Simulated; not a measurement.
Gas-phase electronic energies from the program, PBE0-D4/def2-TZVP geometries. CCSD(T)/CBS is the MP2 limit (def2-TZVPP, def2-QZVPP) plus CCSD(T) − MP2 in def2-TZVPP, frozen cores. This one scheme is used for every species. DFT in def2-TZVPP. B3LYP here is the variant with VWN-RPA as its local correlation; programs differ in this. For Ti outer-core shells are correlated without core-valence functions, which leaves a few kJ/mol of doubt a bond. Scalar relativity is left out up to krypton. One conformer a species, not always the lowest.

Reaction (ligand exchange at a Ti–C bond): `[CH3][Ti]([Cl])([Cl])[Cl]` + CH₃OH → `C[O][Ti]([Cl])([Cl])[Cl]` + CH₄

```csv
level,ΔE (kJ/mol),difference from CCSD(T)/CBS
LDA (SPW92),-193.4,-17.3
PBE0-D4,-179.7,-3.6
B3LYP-D4,-188.2,-12.1
r2SCANh-D4,-186.2,-10.1
ωB97M-V,-175.0,1.1
B2PLYP,-194.6,-18.5
PBE,-187.4,-11.3
B3LYP,-187.4,-11.3
BHLYP,-180.3,-4.2
CAM-B3LYP,-187.9,-11.8
RPA@PBE/def2-TZVPP,-180.3,-4.2
CCSD/def2-SVP,-200.3,-24.2
MP2/def2-TZVPP,-191.3,-15.2
MP2/def2-QZVPP,-185.5,-9.4
HF/CBS(def2),-174.3,1.8
CCSD/CBS(def2),-164.8,11.3
CCSD(T)/CBS,-176.1,0
```

Largest T1 diagnostic among the species: 0.024, so the coupled-cluster value is less sure than usual.

At CCSD(T), def2-SVP lies −39.2 kJ/mol from the extrapolated value and def2-TZVPP −9.4 kJ/mol. In def2-TZVPP, CCSD(T) changes the Hartree–Fock value by −9.9 kJ/mol (the triples alone add −11.4 kJ/mol) and MP2 changes it by −15.6 kJ/mol.

CCSD(T)/CBS has its own doubt, a few kJ/mol and more with outer-core shells, so smaller differences from it don't rank the levels.

Wall-clock times of runs on species here (5 to 9 atoms): PBE0-D4/def2-TZVPP single point (4 runs), 0.25 to 4.3 s each on 2 to 8 threads; r2SCANh-D4/def2-TZVPP single point (4 runs), 0.7 to 6.5 s each on 2 to 8 threads; MP2/def2-QZVPP single point (2 runs), 17 to 21 s each on 4 to 8 threads; CCSD(T)/def2-TZVPP single point (4 runs), 0.55 s to 5.6 min each on 2 to 8 threads. They ran on AMD EPYC 7R43 or Arm Neoverse V2 (where recorded). Some hosts were shared with other jobs. The program was a development build.
